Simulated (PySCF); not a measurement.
Polarisability and C₆ of Ra⁺ (radium, charge +1)

[Rn] 7s1, 2S determinant. Computed with PySCF 2.14 in aug-cc-pVTZ-X2C (10s9p7d4f, 100 functions), with scalar relativity by spin-free X2C-1e. Coupled (time-dependent) response in atomic units; α is the mean over directions.

| method | mean α (bohr³) | C₆ (like pair) | S(−4) |
| --- | --- | --- | --- |
| B3LYP | 102.0 | 1144 | 6848 |

S(−4) is the Cauchy moment in α(ω) = α(0) + S(−4) ω² + …

α(iu) at B3LYP:

```csv
u (hartree),α(iu) (bohr³)
0,102.0
0.0500,87.69
0.100,63.32
0.200,34.45
0.300,23.02
0.500,14.08
0.750,9.302
1.00,6.665
1.50,3.921
2.00,2.603
3.00,1.411
5.00,0.6106
```

For an ion, C₆ is the dispersion term alone; charge-induced terms of lower order in 1/R come first.

Spin-orbit coupling, which splits the p, d and f shells strongly at this Z, is absent.
